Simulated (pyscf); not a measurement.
**Hydrogen shift: H₃C–CH₂–O⁻ (SMILES CC[O-]) → H₂C⁻–CH₂–OH (SMILES [CH2-]CO)**

Gas phase, singlet surface, charge -1. Bonds broken: C1–H2. Bonds formed: H2–O6. Optimised with ωB97X-D3(BJ)/def2-SVPD in PySCF. Correlated levels are frozen-core, on RHF or UHF. ΔMP2 is the change of the MP2 total energy from the triple- to the quadruple-zeta basis.

Transition state (Å):

```xyz
8

C     -1.3685    -0.4366     0.2510
H     -1.2027     0.8771     0.8381
H     -0.8808    -1.3327     0.6816
H     -2.3106    -0.7380    -0.2469
C     -0.4491     0.4458    -0.5994
O     -0.4585     1.6364     0.1798
H      0.5828     0.0372    -0.7149
H     -0.8313     0.6263    -1.6321
```

One imaginary mode, 1739i cm⁻¹; descent along it reached the two sides named, in the forms told below.

| bond | change | reactant side (Å) | saddle | product side |
|---|---|---|---|---|
| C1–H2 | breaks | 1.101 | 1.448 | 2.198 |
| H2–O6 | forms | 2.449 | 1.250 | 0.972 |

Electronic energies relative to the reactant's lowest minimum found (kJ/mol):

| level | barrier | reaction energy | reverse barrier |
|---|---|---|---|
| ωB97X-D3(BJ)/def2-TZVPD | 161.5 | +101.9 | 59.6 |
| PBE/def2-TZVPD | 145.2 | +101.2 | 44.0 |
| r²SCAN/def2-TZVPD | 154.7 | +104.6 | 50.1 |
| B3LYP-D3(BJ)/def2-TZVPD | 162.3 | +102.1 | 60.3 |
| PBE0-D3(BJ)/def2-TZVPD | 153.0 | +99.4 | 53.6 |
| M06-2X/def2-TZVPD | 155.1 | +93.2 | 61.9 |
| ωB97M-D3(BJ)/def2-TZVPD | 156.3 | +94.3 | 62.0 |
| HF/def2-TZVPD | 204.4 | +108.7 | 95.7 |
| MP2/def2-QZVPPD | 148.1 | +90.9 | 57.2 |
| CCSD/def2-TZVPPD | 163.2 | +94.5 | 68.6 |
| CCSD(T)/def2-TZVPPD | 155.5 | +93.1 | 62.4 |
| CCSD(T)/def2-TZVPPD + ΔMP2(QZVPPD) | 154.5 | +90.8 | 63.7 |

With CCSD(T)/def2-TZVPPD + ΔMP2(QZVPPD) energies and thermal terms (ideal gas, 1 atm, RRHO with modes under 100 cm⁻¹ raised to 100, one conformer, R ln 2 for rigid chiral ones), in kJ/mol:

```json
[
 {"T (K)": "298", "ΔH‡": "141.1", "ΔG‡": "141.6", "ΔH": "+90.5", "ΔG": "+88.6"},
 {"T (K)": "600", "ΔH‡": "140.7", "ΔG‡": "142.3", "ΔH": "+92.8", "ΔG": "+85.7"},
 {"T (K)": "900", "ΔH‡": "139.9", "ΔG‡": "143.3", "ΔH": "+93.9", "ΔG": "+81.8"},
 {"T (K)": "1200", "ΔH‡": "138.7", "ΔG‡": "144.6", "ΔH": "+94.2", "ΔG": "+77.7"}
]
```

On the reactant side the descent ends at ethoxide with its methyl group eclipsed, which is the top of the methyl rotation and not a minimum, 15.0 kJ/mol over the staggered minimum and 146.4 kJ/mol under the saddle at ωB97X-D3(BJ). This is the saddle that the search found; another between the same sides may lie lower. The CCSD(T) − MP2 part came from the unnamed code, without density fitting, on the same reference.
